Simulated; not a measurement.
Kinetic energies: the exact non-interacting value of the Kohn-Sham orbitals and orbital-free approximations, as 100 (|E| - |E exact|)/|E exact|, negative where the magnitude is too small. Species: Sn3+ [Kr] 4d10 5s1; Tc2+ [Kr] 4d5. Method: non-relativistic Kohn-Sham, PBE, spin-polarised, spherical densities, point nucleus; computed with a radial shooting solver on a logarithmic mesh with Libxc functionals. Every spin shell is full or empty, so the densities are truly spherical. Functionals are evaluated on that one density, not self-consistently.

| functional | Sn3+ | Tc2+ |
|---|---|---|
| exact (hartree) | 6020.70 | 4203.72 |
| Thomas-Fermi | -5.29 | -5.53 |
| von Weizsacker | -58.42 | -56.28 |
| TF + vW | +36.29 | +38.19 |
| TF + vW/9 | -0.67 | -0.67 |
| TF + vW/5 | +3.03 | +3.21 |
| LC94 | +0.08 | +0.08 |
| APBEK | +0.13 | +0.14 |
| revAPBEK | +0.31 | +0.34 |
| Perdew 92 | -0.66 | -0.66 |
| Thakkar | -0.56 | -0.50 |
| Pearson | -0.91 | -0.96 |
| LKT | +19.21 | +20.38 |
| PG1 | +15.10 | +16.05 |
| DePristo-Kress | -0.09 | -0.06 |
| Ernzerhof | -0.39 | -0.36 |

Of two timed runs behind this, the shorter took 0.21 s of wall time and the longer 0.22 s, on one thread (processor not recorded).
